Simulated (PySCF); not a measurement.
# Po²⁺: excitation energy

Po²⁺ [Xe] 4f14 5d10 6s2 6p2 (3P) → Po²⁺ [Xe] 4f14 5d10 6s2 6p1 7s1 (3P), as a difference of total energies. Computed with PySCF 2.14 in aug-cc-pVQZ-DK3 (10s9p7d4f2g, 118 functions), with scalar relativity by spin-free X2C-1e. Correlated levels: valence: [Xe] 4f14 5d10 frozen. The calculations carry no spin-orbit coupling.

```tsv
method	excitation energy (eV)
UHF	11.647
MP2 (valence)	11.637
SCS-MP2 (valence)	11.661
CCSD (valence)	11.614
CCSD(T) (valence)	11.595
```

Q: How much does correlation contribute at CCSD(T) (valence)?

A: 11.595 − (11.647) = -0.052 eV, measured against UHF.

Spin-orbit coupling is strong in these open shells (close to jj coupling). The scalar numbers leave it out and a first-order estimate fails, so it can dominate the gap to the real levels.

The promoted electron is Rydberg-like, and one or two diffuse shells describe it only roughly, which tends to raise the upper state.
